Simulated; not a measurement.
Values are calculated unless marked as measured or tabulated.
The berkelium ion Bk67+, 30 electrons, occupied as [Ar] 3d10 4s2 (the NIST ground configuration).

Code: a radial shooting solver on a logarithmic mesh with Libxc functionals. Model: Dirac Kohn-Sham, LB94 model potential, spin-unpolarised, spherical densities, finite nucleus; Fermi nuclear charge, rms radius 5.82 fm (estimated from 0.836 A^(1/3) + 0.57 fm).

Energy parts (hartree):
| part | energy |
|---|---|
| kinetic | 36415.3191 |
| electron-nucleus | -68383.1844 |
| Hartree | 4203.2097 |
(The LB94 potential has no energy functional, so no total or exchange-correlation energy is given.)

Orbitals (lengths in bohr, moments of r in powers of bohr; <r^-3> diverges for s and p1/2):
orbital  occ.  eigenvalue (hartree)  <r^-3>      <r>
1s1/2       2             -5018.448       -  0.01259
2s1/2       2             -1086.847       -  0.05182
2p1/2       2             -1058.245       -  0.04156
2p3/2       4             -872.3333   43410  0.05243
3s1/2       2             -390.2347       -   0.1333
3p1/2       2             -377.2316       -   0.1244
3p3/2       4             -332.0489   11560   0.1426
3d3/2       4             -311.9547    2083   0.1222
3d5/2       6             -302.8791    1552   0.1275
4s1/2       2             -195.1996       -   0.2623

The highest occupied level is 4s1/2 at -5311.7 eV. The electron density at the nucleus is 9.471e+06 e/bohr^3. Summed over all electrons, <r^2> = 0.5348 bohr^2, which gives a Langevin (diamagnetic) susceptibility term of -0.424 x 10^-6 cm^3/mol. For comparison, the ionisation energy in NIST's Atomic Spectra Database is 5270 eV (theoretical). In exact Kohn-Sham theory the highest level is minus the ionisation energy, but local and semilocal functionals leave it too shallow, through self-interaction and a potential that decays too fast; potentials with the right tail come closer. The density falls to 0.001 e/bohr^3 at r = 0.65 bohr.

Timing: the calculation behind this took 0.1 s (wall time) on one thread (processor not recorded).
